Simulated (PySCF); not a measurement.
**Distorted geometries of Tl(CCH)3**

Tl(CCH)3 (singlet). PySCF 2.14.0, RKS PBE, Tl def2-SVP with ECP60, C def2-SVP, H def2-SVP; non-relativistic Hamiltonian with scalar-relativistic core potentials where named; density fitting; no spin-orbit coupling. Relaxed geometry:

```xyz
10

Tl    0.0000    0.0000   -0.7723
C     2.1318    0.0000   -0.7718
C     3.3613    0.0000   -0.7708
H     4.4443    0.0000   -0.7693
C    -1.0659    1.8462   -0.7718
C    -1.6806    2.9110   -0.7708
H    -2.2221    3.8489   -0.7693
C    -1.0659   -1.8462   -0.7718
C    -1.6807   -2.9110   -0.7708
H    -2.2222   -3.8489   -0.7693
```

Task: Order these distorted geometries by energy above the relaxed one, lowest first.
A.
```xyz
10

Tl    0.0300    0.0432   -0.6919
C     2.1508   -0.0188   -0.7078
C     3.2464    0.0177   -0.7407
H     4.3258    0.0251   -0.7059
C    -0.9736    1.9361   -0.8118
C    -1.6529    2.9661   -0.7304
H    -2.2592    3.6709   -0.7161
C    -0.8619   -1.8044   -1.1217
C    -1.6932   -2.8083   -0.7973
H    -2.3123   -4.0277   -0.6843
```
B.
```xyz
10

Tl    0.0232   -0.0694   -0.7725
C     2.1238    0.0533   -0.7550
C     3.3901    0.0195   -0.7574
H     4.4333    0.0157   -0.7503
C    -1.0558    1.8477   -0.7748
C    -1.6630    2.9012   -0.7750
H    -2.2453    3.8376   -0.7656
C    -1.0604   -1.8310   -0.7567
C    -1.7449   -2.8984   -0.7819
H    -2.2009   -3.8762   -0.8188
```
C.
```xyz
10

Tl    0.2899    0.0485   -0.9879
C     2.2552   -0.0219   -0.5448
C     3.1658    0.1266   -0.8546
H     4.3952   -0.0810   -0.5097
C    -1.1965    1.7792   -0.4966
C    -1.7112    2.9022   -0.8394
H    -2.1603    4.0204   -0.6761
C    -0.9286   -1.9303   -0.9719
C    -1.8868   -3.0301   -0.7182
H    -2.2227   -3.8137   -1.1088
```

Result: B (0.25 eV), A (3.31 eV), C (10.44 eV).

Task: Which forces (eV/Å) act in the one that lies 3.31 eV up?

Result: 
```
Tl    0.28   0.77  -0.60
C   -18.61  -0.42   0.71
C    18.92   0.48  -0.32
H     0.02   0.03  -0.14
C    -0.38   0.37   0.38
C     6.08  -7.81  -0.30
H    -5.76   7.16   0.17
C    -4.86  -5.70   1.83
C     2.09   0.69  -1.28
H     2.23   4.42  -0.44
```
Forces carry noise of the integration grid, about 0.01 to 0.03 eV/Å.

Timing: 4 timed runs behind this (inputs of 10 atoms) needed 6.7 to 94 s of wall time each, on 2 threads of Arm Neoverse V1. The hosts were shared with other jobs.
